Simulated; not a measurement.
C₈H₁₆BeN₂⁺, that is BeEt2(NCMe)2 with one electron fewer: single points at one geometry.

```yaml
crystal:
  periodic: [false, false, false]
  atoms:
    - {symbol: Be, position_ang: [0.529245, -0.010099, 0.368434]}
    - {symbol: C, position_ang: [0.334833, -0.014801, 2.145152]}
    - {symbol: C, position_ang: [-1.091796, 0.003078, 2.701223]}
    - {symbol: H, position_ang: [0.905663, 0.859628, 2.539381]}
    - {symbol: H, position_ang: [0.880343, -0.908853, 2.531110]}
    - {symbol: H, position_ang: [-1.156168, 0.000966, 3.815640]}
    - {symbol: H, position_ang: [-1.657722, 0.900509, 2.361221]}
    - {symbol: H, position_ang: [-1.681694, -0.876910, 2.356430]}
    - {symbol: C, position_ang: [2.127088, -0.031403, -0.432344]}
    - {symbol: C, position_ang: [2.151768, -0.021579, -1.963372]}
    - {symbol: H, position_ang: [2.672824, -0.927215, -0.050772]}
    - {symbol: H, position_ang: [2.701361, 0.841147, -0.038970]}
    - {symbol: H, position_ang: [3.173934, -0.037283, -2.411702]}
    - {symbol: H, position_ang: [1.613373, -0.897727, -2.392033]}
    - {symbol: H, position_ang: [1.646045, 0.879526, -2.379920]}
    - {symbol: N, position_ang: [-0.346242, 1.382492, -0.248887]}
    - {symbol: C, position_ang: [-0.737596, 2.448227, -0.526731]}
    - {symbol: C, position_ang: [-1.206921, 3.780664, -0.859835]}
    - {symbol: H, position_ang: [-2.289974, 3.877464, -0.643940]}
    - {symbol: H, position_ang: [-1.036194, 3.998704, -1.933395]}
    - {symbol: H, position_ang: [-0.660754, 4.533922, -0.256783]}
    - {symbol: N, position_ang: [-0.388446, -1.369446, -0.261606]}
    - {symbol: C, position_ang: [-0.811251, -2.420181, -0.550283]}
    - {symbol: C, position_ang: [-1.319716, -3.734467, -0.897781]}
    - {symbol: H, position_ang: [-1.629700, -3.762195, -1.961743]}
    - {symbol: H, position_ang: [-2.191945, -3.996556, -0.265470]}
    - {symbol: H, position_ang: [-0.530358, -4.497578, -0.743036]}
basis:
  gaussian: {orbitals: def2-TZVP}
total_charge: 1
magnetization: {spin_polarized: true, initial_magnetization: 1}
hamiltonian: {xc: pbe0, dispersion: d4}
scf: {omitted_lower_state_checks: [starts]}
output: {orbitals: {seedname: orbitals}}
```

The file start.molden holds the orbitals of an earlier run on this structure, at another level or in another basis.

```sh
$ dft run in.yaml --threads 6 --pin off --events-out ev --progress --plain --max-ram 7833MiB
```

It prints (some lines left out):

```
Functional definition: PBE0
2595 factors; their error is unknown
mean field evaluation 1: about -11893.0743 eV, gradient 7.9e1 eV
mean field evaluation 2: about -11861.3811 eV, gradient 1.1e2 eV
mean field evaluation 4: about -11920.6557 eV, gradient 6.2e0 eV
mean field evaluation 8: about -11920.8237 eV, gradient 4.6e-1 eV
mean field evaluation 16: about -11920.8061 eV, gradient 3.3e-3 eV
mean field -11920.80612768 eV, -438.0815449795 hartree, gradient 3.5e-5 eV, S^2 0.758753; 0 other end points of the search recorded, 0 dependent functions left out
reference -11920.80618090 eV, -438.0815469355 hartree; 41, 40 occupied and 384, 385 virtual orbitals, 2595 factors
Total energy: -11921.29575234 eV, -438.0995383542 hartree
Checks for a lower state left out: starts
```

It took 28 s on 6 threads of Intel Xeon on a shared host, peak host memory 2.3 GiB.

First input, but with `gaussian: {orbitals: def2-TZVP, initial_orbitals: start.molden}`, `hamiltonian: {xc: {name: BHLYP}, dispersion: d4}` (abridged; 92 s):

```
Functional definition: BHLYP
mean field -11928.13994373 eV, -438.3510577483 hartree, gradient 1.3e-5 eV, S^2 0.765931
Total energy: -11928.77272475 eV, -438.3743120220 hartree
Checks for a lower state left out: starts
```

The first input with `gaussian: {orbitals: def2-TZVP, initial_orbitals: start.molden}`, `hamiltonian: {xc: pbe, dispersion: d4}` (abridged; 9 s):

```
Functional definition: PBE
mean field -11919.72814976 eV, -438.0419300216 hartree, gradient 2.4e-5 eV, S^2 0.753328
Total energy: -11920.29270389 eV, -438.0626770033 hartree
Checks for a lower state left out: starts
```

Geometry: PBE-D4/def2-SVP, that of the neutral singlet.
